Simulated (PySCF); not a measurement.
## Relativistic terms along the 14-electron series

Hartree-Fock calculated with PySCF 2.14 for the closed shells 1s1/2, 2s1/2, 2p1/2, 2p3/2, 3s1/2, 3p1/2, each ion in its own even-tempered s, p basis with a Gaussian nucleus. DC is four-component Dirac-Coulomb; Gaunt and Breit enter at first order (for levels, after relaxing the spinors in their mean field); X2C-1e keeps the bare 1/r₁₂; QED is absent.

Interval 2p3/2 − 2p1/2 (occupied levels) in eV:

```csv
ion,bare X2C-1e,screened X2C-1e,DC,DC+Breit,bare/DC+Breit,screened/DC+Breit
Nb²⁷⁺,111.9,106.6,106.0,104.3,1.073,1.022
Pd³²⁺,181.7,173.9,173.1,170.5,1.066,1.020
Sb³⁷⁺,282.2,271.0,269.9,266.2,1.060,1.018
Ba⁴²⁺,422.3,406.7,405.5,400.2,1.055,1.016
Eu⁴⁹⁺,706.7,683.0,681.5,673.2,1.050,1.014
Er⁵⁴⁺,991.8,960.4,959.1,947.8,1.046,1.013
Os⁶²⁺,1640,1592,1592,1574,1.042,1.012
Pb⁶⁸⁺,2332,2266,2268,2243,1.039,1.010
Ac⁷⁵⁺,3442,3350,3356,3320,1.037,1.009
Hs⁹⁴⁺,9247,9010,9057,8960,1.032,1.006
```

The bare one-electron operator overshoots most at low Z (ratio 1.07 for Nb²⁷⁺, 1.03 for Hs⁹⁴⁺), because the two-electron spin-orbit terms, set mainly by the inner electrons, fall against the nuclear term as σ/Z; here (ratio − 1) × Z is 3.0 for the first ion and 3.5 for the last. From Z = 46 to 108 the DC+Breit interval grows as Z to the power 4.64.

Time and hardware: 10 timed runs behind this took 2 to 4 min of wall time each (median 2.5 min), on one thread of various AMD EPYC, Arm Neoverse and Intel Xeon processors. The hosts were shared, so the times are rough.
